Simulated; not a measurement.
C5H4Cl3ITi⁺, that is Ti(C5H4I)Cl3 with one electron fewer. The state is a doublet with charge 1. Geometry PBE-D4/def2-SVP, that of the neutral singlet; atoms count from 1.

```xyz
14

Ti   -0.712    0.644   -0.799
C    -0.124   -1.329    0.391
I    -1.270   -3.055    0.122
C    -0.375   -0.309    1.358
C     0.603    0.706    1.165
C     1.455    0.310    0.089
C     1.009   -0.951   -0.393
H    -1.196   -0.298    2.082
H     0.660    1.654    1.713
H     2.278    0.901   -0.329
H     1.423   -1.515   -1.235
Cl   -0.785   -0.279   -2.812
Cl   -0.138    2.748   -1.192
Cl   -2.828    0.774   -0.157
```

In the def2 sets I takes a core potential; there is no spin–orbit coupling.

Q: Estimate the Mulliken populations from the PBE0/def2-TZVP orbitals of the program.

A: 
```csv
atom,charge (e),spin (α − β),d electrons
Ti1,0.57,0.02,2.40
C2,0.10,0.18,–
I3,0.46,0.42,–
C4,-0.20,-0.02,–
C5,-0.04,0.13,–
C6,-0.05,0.14,–
C7,-0.19,-0.03,–
H8,0.22,0.00,–
H9,0.21,-0.01,–
H10,0.22,-0.01,–
H11,0.22,0.00,–
Cl12,-0.20,0.02,–
Cl13,-0.14,0.13,–
Cl14,-0.20,0.02,–
```
Mulliken values depend strongly on the basis.

Q: Where does the spin sit?

A: Summed by element: Ti 0.02, C 0.41, I 0.42, H -0.01, Cl 0.16, of 1 unpaired in all. Largest on single atoms: I3 0.42, C2 0.18, C6 0.14.

Q: And the Mayer bond orders between heavy atoms (over 0.3)?

A: Ti1–C4 0.34 (2.38 Å); Ti1–C7 0.34 (2.38 Å); Ti1–Cl12 1.26 (2.21 Å); Ti1–Cl13 1.27 (2.22 Å); Ti1–Cl14 1.26 (2.21 Å); C2–I3 1.35 (2.09 Å); C2–C4 1.11 (1.43 Å); C2–C7 1.11 (1.43 Å); C4–C5 1.32 (1.42 Å); C5–C6 1.12 (1.43 Å); C6–C7 1.32 (1.42 Å).
